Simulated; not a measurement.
Results of a calculation; reference values are marked as such.
Species: Cn. Configuration: [Rn] 5f14 6d9 7s2 7d1 (a chosen configuration; the ground configuration is not known).

Code: a radial shooting solver on a logarithmic mesh with Libxc functionals. Model: Dirac Kohn-Sham, BLYP, spin-unpolarised, spherical densities, point nucleus; open shells fill j = l - 1/2 first.

Energy parts (eV):
| part | energy |
|---|---|
| total | -1293248.85 |
| kinetic | 1895100.74 |
| electron-nucleus | -3628580.98 |
| Hartree | 459502.73 |
| exchange-correlation | -19271.34 |

Orbitals (lengths in bohr, moments of r in powers of bohr; <r^-3> diverges for s and p1/2; r(max) is where P^2 peaks):
orbital,occ.,eigenvalue (eV),<r^-3>,r(max),<1/r>
1s1/2,2,-192984.8,-,0.005187,192.6
2s1/2,2,-39224.96,-,0.03435,51.47
2p1/2,2,-37972.54,-,0.02249,51.00
2p3/2,4,-27062.04,74090,0.03458,28.75
3s1/2,2,-10496.31,-,0.09919,17.86
3p1/2,2,-9946.116,-,0.09051,17.65
3p3/2,4,-7307.152,20140,0.1139,11.71
3d3/2,4,-6543.370,3649,0.08611,11.61
3d5/2,6,-6095.935,2427,0.09180,10.75
4s1/2,2,-2995.416,-,0.2200,7.542
4p1/2,2,-2738.121,-,0.2150,7.386
4p3/2,4,-1986.818,5902,0.2578,5.374
4d3/2,4,-1615.739,1046,0.2438,5.206
4d5/2,6,-1495.386,670.4,0.2548,4.898
4f5/2,6,-1008.333,182.4,0.2082,4.685
4f7/2,8,-972.9529,165.1,0.2128,4.571
5s1/2,2,-777.8479,-,0.4387,3.465
5p1/2,2,-665.5015,-,0.4439,3.334
5p3/2,4,-450.6329,1680,0.5246,2.556
5d3/2,4,-295.3953,268.7,0.5422,2.353
5d5/2,6,-265.2468,168.4,0.5648,2.225
6s1/2,2,-144.0210,-,0.8707,1.531
6p1/2,2,-104.3302,-,0.9172,1.407
5f5/2,6,-82.6180,33.70,0.6084,1.850
5f7/2,8,-76.3075,29.93,0.6209,1.802
6p3/2,4,-59.9615,322.0,1.113,1.071
6d3/2,4,-17.1336,31.70,1.338,0.8039
7s1/2,2,-15.3931,-,2.015,0.5557
6d5/2,5,-13.7502,18.20,1.422,0.7412
7d3/2,1,-0.5686,0.2786,8.564,0.1199
7d5/2,0,-0.5375,0.1801,8.882,0.1147

The highest occupied level is 7d3/2 at -0.569 eV. The density falls to 0.001 e/bohr^3 at r = 4.14 bohr.

Timing: the run behind this took 0.35 s of wall time on one thread of Arm Neoverse N1. The host was shared with other jobs.
